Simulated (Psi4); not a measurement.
Intended: Cl₂Hg, triplet, geometry from GFN2-xTB (such geometries of metal compounds can be far from the true shape) (a higher spin typed on purpose: for a closed-shell molecule this is an excited state) (core potentials on Hg), Psi4 with HF/def2-SVP.

The Psi4 input:
```
memory 2 GB

molecule {
0 3
Hg   -0.52262276    0.06185863   -0.51025056
Cl    2.16280555    0.08435262    0.27273084
Cl    0.29659568   -0.37545207    2.12844827
}

set {
  basis def2-svp
  reference uhf
  scf_type dff
}

energy('scf')
print_variables()
```

It wrote (shortened):

```
Traceback (most recent call last):
  File "psi4", line 375, in <module>
  File "<string>", line 24, in <module>

RuntimeError:
Fatal Error: DFF is not a valid choice
The most recent 5 function calls were:

psi::PsiException::PsiException(std::__cxx11::basic_string<char, std::char_traits<char>, std::allocator<char> >, char const*, int)
psi::Data::assign(std::__cxx11::basic_string<char, std::char_traits<char>, std::allocator<char> >)
psi::Options::set_global_str(std::__cxx11::basic_string<char, std::char_traits<char>, std::allocator<char> > const&, std::__cxx11::basic_string<char, std::char_traits<char>, std::allocator<char> > const&)

Printing out the relevant lines from the Psithon --> Python processed input file:
    Cl    0.29659568   -0.37545207    2.12844827
    """)
    core.IO.set_default_namespace("")
    core.set_global_option("BASIS", "def2-svp")
    core.set_global_option("REFERENCE", "uhf")
--> core.set_global_option("SCF_TYPE", "dff")
    energy('scf')
    print_variables()

!----------------------------------------------------------------------------------!
!                                                                                  !
! Fatal Error: DFF is not a valid choice                                           !
! The most recent 5 function calls were:                                           !
! psi::PsiException::PsiException(std::__cxx11::basic_string<char,                 !
!     std::char_traits<char>, std::allocator<char> >, char const*, int)            !
! psi::Data::assign(std::__cxx11::basic_string<char, std::char_traits<char>,       !
!     std::allocator<char> >)                                                      !
! psi::Options::set_global_str(std::__cxx11::basic_string<char,                    !
!     std::char_traits<char>, std::allocator<char> > const&,                       !
!     std::__cxx11::basic_string<char, std::char_traits<char>,                     !
!     std::allocator<char> > const&)                                               !
!                                                                                  !
!----------------------------------------------------------------------------------!
```

### Question
Why isn't this the intended calculation, and what should change?

### Answer
scf_type has a value that isn't offered. The program stops before any SCF cycle: `Fatal Error: DFF is not a valid choice`. Mend: df, pk, direct or cd, or the default.
```diff
   reference uhf
-  scf_type dff
 }
```
The mended run converges to -1071.19440 Eh.
